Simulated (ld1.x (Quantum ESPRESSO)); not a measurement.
Cm: RRKJ pseudisation with revPBE, fully relativistic reference atom.

- Element: curium
- Generator: ld1.x (Quantum ESPRESSO) 7.5
- Type: norm-conserving RRKJ (Kleinman–Bylander form)
- Functional: revPBE
- Relativity: fully relativistic
- Frozen core: [Rn]
- Valence charge: 10
- Reference configuration: 5f7 6d1 7s2 7p0
- Partial waves: 7p (bound, empty): rc 3.70 bohr; 6d (bound): rc 2.65 bohr; 5f (bound): rc 1.15 bohr; 7s (bound): rc 2.50 bohr
- Local potential: the s channel
- Core correction: Bessel-smoothed model core, default radius (core density twice the valence density)
- rho0: 0.01

Open shells are filled in proportion to 2j + 1 (rel_dist='average').

All-electron outer shells of the reference configuration (revPBE, scalar-relativistic, ld1.x):

```tsv
shell	level (eV)	outermost node (bohr)	outermost maximum (bohr)
6s	-56.03	0.72	1.23
6p	-25.93	0.82	1.49
5f	-6.78	0.40	0.91
7s	-4.47	1.60	3.27
6d	-1.96	0.98	2.25
7p	-1.10	2.06	4.82
```

Task: Does the generator finish with these settings?

Result: No. ld1.x (Quantum ESPRESSO) 7.5 stopped with "compute_phi: phi has nodes before r_c": the RRKJ expansion in Bessel functions gave a pseudo-wave with a node inside its radius. Before that it printed "This function has    1 nodes for 0 < r <    3.709".

Run time: the calculation behind this lasted 0.29 s of wall time on one thread (processor not recorded).
